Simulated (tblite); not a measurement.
Compound: C4H12BO2P.
Bonds: C1–O2, O2–B3, B3–P4, B3–O5, O5–C6, C6–C7, C6–C8. Hydrogens: H9, H10, H11 on C1; H12, H13 on P4; H14 on C6; H15, H16, H17 on C7; H18, H19, H20 on C8.

Computed with GFN2-xTB (tblite), gas phase: L-BFGS steps from a force-field or distance-geometry start until the largest atomic force falls under 0.01 eV/Å.

Step 27: E = -724.6335 eV
```
atom  x, y, z in Å  |  force x, y, z in eV/Å
C1      2.9446   -0.6428    0.9929    0.077   0.075  -0.178
O2      1.5943   -0.5214    0.6024    0.028   0.001   0.119
B3      1.0872    0.2421   -0.3868    0.048   0.055   0.107
P4      1.9464    1.3103   -1.8121    0.156   0.145  -0.104
O5     -0.1989    0.3342   -0.6833   -0.282   0.129  -0.011
C6     -1.4701   -0.1989   -0.3823   -0.227  -0.155  -0.034
C7     -2.4078    0.9224    0.0786    0.036  -0.068   0.024
C8     -1.5169   -1.3915    0.5635   -0.042  -0.016   0.039
H9      3.5748    0.0050    0.3757    0.060   0.025   0.028
H10     3.0638   -0.3685    2.0516   -0.195  -0.003  -0.255
H11     3.2771   -1.6813    0.8633   -0.178   0.127  -0.008
H12     1.7464    2.5905   -1.3207    0.143  -0.137   0.301
H13     0.7498    1.4386   -2.5059    0.234  -0.188  -0.032
H14    -1.8357   -0.5339   -1.3627   -0.009  -0.089  -0.128
H15    -2.3230    1.1079    1.1456    0.097  -0.011   0.041
H16    -3.4303    0.6200   -0.1406    0.026   0.176   0.027
H17    -2.1583    1.8401   -0.4495   -0.137  -0.055  -0.041
H18    -0.6891   -2.0734    0.3897    0.012   0.066  -0.039
H19    -1.5068   -1.0767    1.6021    0.149   0.037   0.058
H20    -2.4528   -1.9118    0.3758    0.003  -0.115   0.086
```

Step 28: E = -724.6792 eV
```
atom  x, y, z in Å  |  force x, y, z in eV/Å
C1      2.9150   -0.6350    0.9707    0.079   0.152  -0.065
O2      1.5596   -0.5210    0.6262   -0.217   0.049   0.007
B3      1.0668    0.2466   -0.3661   -0.015   0.150  -0.108
P4      1.9844    1.3186   -1.7733    0.264  -0.226   0.099
O5     -0.2127    0.3388   -0.7001   -0.100   0.018   0.016
C6     -1.4773   -0.2111   -0.3892   -0.094  -0.002   0.033
C7     -2.4020    0.9177    0.0794   -0.061  -0.056   0.053
C8     -1.5064   -1.3959    0.5739   -0.057   0.032  -0.071
H9      3.5026    0.0248    0.3338    0.271   0.038  -0.075
H10     3.0710   -0.3582    2.0169   -0.179   0.069  -0.009
H11     3.2417   -1.6667    0.8425   -0.039  -0.089  -0.104
H12     1.7760    2.5918   -1.2922    0.036   0.021   0.320
H13     0.8210    1.4142   -2.5052    0.054  -0.079  -0.121
H14    -1.8483   -0.5470   -1.3689    0.007  -0.106  -0.038
H15    -2.2990    1.1039    1.1501    0.044  -0.025  -0.151
H16    -3.4248    0.6053   -0.1331    0.032   0.262   0.101
H17    -2.1614    1.8388   -0.4578   -0.156  -0.217   0.050
H18    -0.6777   -2.0821    0.3860   -0.146   0.186   0.048
H19    -1.4830   -1.0614    1.6131    0.144  -0.088  -0.175
H20    -2.4506   -1.9113    0.3903    0.133  -0.090   0.191
```

Task: Estimate the geometry and energy of step 29. (The exact step hangs on the optimiser's Hessian estimate; all steps are aligned on step 28, rigid shifts and turns removed.)

Result: E = -724.7017 eV, largest force 0.411 eV/Å
```
atom  x, y, z in Å  |  force x, y, z in eV/Å
C1      2.8978   -0.6276    0.9584    0.015   0.124  -0.011
O2      1.5333   -0.5132    0.6469   -0.208   0.125  -0.095
B3      1.0515    0.2529   -0.3563   -0.082   0.127  -0.145
P4      2.0136    1.3207   -1.7445    0.199  -0.317   0.169
O5     -0.2237    0.3390   -0.7202    0.029  -0.068   0.078
C6     -1.4851   -0.2195   -0.3959    0.003   0.072   0.023
C7     -2.3997    0.9133    0.0799   -0.073  -0.045   0.050
C8     -1.5007   -1.3973    0.5779   -0.054   0.054  -0.110
H9      3.4616    0.0370    0.3076    0.337   0.022  -0.105
H10     3.0823   -0.3519    1.9986   -0.188   0.087   0.049
H11     3.2177   -1.6601    0.8247   -0.013  -0.088  -0.132
H12     1.7962    2.5951   -1.2701   -0.008   0.020   0.292
H13     0.8696    1.3989   -2.5067    0.046  -0.024  -0.127
H14    -1.8644   -0.5599   -1.3721    0.032  -0.093   0.014
H15    -2.2810    1.0999    1.1495    0.014  -0.028  -0.176
H16    -3.4229    0.6013   -0.1243   -0.022   0.270   0.127
H17    -2.1644    1.8346   -0.4609   -0.148  -0.243   0.058
H18    -0.6737   -2.0852    0.3846   -0.162   0.207   0.065
H19    -1.4666   -1.0529    1.6153    0.140  -0.117  -0.236
H20    -2.4465   -1.9141    0.4047    0.142  -0.085   0.213
```

The energy changes by -0.0225 eV. The first-order estimate −F·Δx gives -0.0288 eV and the mean of the old and new forces, exact on a quadratic surface, -0.0225 eV. The step makes an angle of 75° with the force vector and moves no atom by more than 0.051 Å.

The cost below is that of the whole relaxation. Hardware: an Arm Neoverse N1 with one thread, shared host with 64 logical CPUs at a one-minute load of 60. Cost: 2.5 s of wall time.
